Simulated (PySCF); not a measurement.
# Substituent chemical shifts

Parent skeleton `[CH:1]1=[CH:2][CH2:3][GeH2:4][CH2:5]1`; one hydrogen on atom 3 is replaced by X. Hydrogens on one atom are averaged.

Method: shieldings: GIAO PBE0/pcSseg-1, PBE0-D3(BJ)/def2-SVP structure, in PySCF 2.14.0 with density-fitted response routines (relativity neglected, isolated molecule, one conformer).

δ = σ(ref) − σ, references computed at the same level: $^{13}$C, $^{1}$H vs TMS; $^{73}$Ge against GeMe4.

Parent (X = H): C1 140.6, C2 140.6, C3 16.2, Ge4 -124.2, C5 16.2, H(C1) 6.09, H(C2) 6.09, H(C3) 1.72, H(Ge4) 4.29 ppm. Effects are Δδ = δ(X) − δ(H), positive for deshielding.

**Question.** Give Δδ (ppm) for X = N=CH2, OSiH3, CH=NH, OCH3, NHCOCH3, CH2OH, propynyl, NH2, F.

**Answer.** 
```tsv
X	SMILES	C1	C2	C3	Ge4	C5	H(C1)	H(C2)	H(C3)	H(Ge4)
N=CH2	C=N[C@@H]1C=C[CH2][GeH2]1	+1.0	+4.4	+54.7	+20.1	+1.5	+0.13	-0.13	+2.41	+0.00
OSiH3	[SiH3]O[C@H]1C=C[CH2][GeH2]1	+2.2	+2.3	+58.0	+10.7	-0.1	+0.11	+0.33	+2.89	+0.08
CH=NH	[H]/N=C\[C@@H]1C=C[CH2][GeH2]1	+7.8	-2.8	+27.4	+16.0	-0.8	+0.46	-0.28	+1.30	+0.10
OCH3	CO[C@@H]1C=C[CH2][GeH2]1	-0.7	+4.1	+65.7	-8.8	-0.4	-0.01	+0.20	+2.54	+0.04
NHCOCH3	CC(=O)N[C@@H]1C=C[CH2][GeH2]1	+4.6	-2.2	+27.5	+28.9	+1.3	+0.20	-0.14	+1.76	+0.38
CH2OH	OC[C@H]1C=C[CH2][GeH2]1	+2.6	+2.4	+20.4	+6.2	+0.5	+0.16	-0.10	+0.36	+0.06
propynyl	CC#C[C@H]1C=C[CH2][GeH2]1	-1.3	+2.2	+5.8	+29.9	+0.7	-0.10	-0.15	+1.17	+0.16
NH2	N[C@H]1C=C[CH2][GeH2]1	-2.7	+9.4	+32.6	+16.7	+0.3	-0.15	-0.23	+1.83	-0.03
F	F[C@@H]1C=C[CH2][GeH2]1	+3.8	+2.6	+75.2	-2.0	+0.2	+0.19	+0.38	+3.91	+0.09
```

**Question.** Which position responds most, and to which substituents?

**Answer.** C3: from +5.8 ppm with propynyl to +75.2 ppm with F.

Time and hardware: 10 timed runs behind this (PBE0/pcSseg-1 NMR shielding; inputs of 13 to 20 atoms) needed 14 s to 1.8 min of wall time each (median 38 s), on one thread of various Arm Neoverse processors. The hosts were shared with other jobs.
